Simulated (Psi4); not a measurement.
AgCl (SMILES [Cl][Ag]), singlet, at a GFN2-xTB geometry (such geometries of metal compounds can be far from the true shape) (core potentials on Ag).

Input for Psi4:
```
memory 2 GB

molecule mol {
0 1
  Ag   -0.000000   -0.000000   -0.587250
  Cl    0.000000    0.000000    1.623573
}

set basis def2-tzvp
set reference rhf

energy('scf')
print_variables()
```

Give the total energy at the level Psi4 with HF/def2-TZVP.

-605.6667 Eh

What is the computed nuclear repulsion energy (HF/def2-TZVP)?

77.3125 Eh
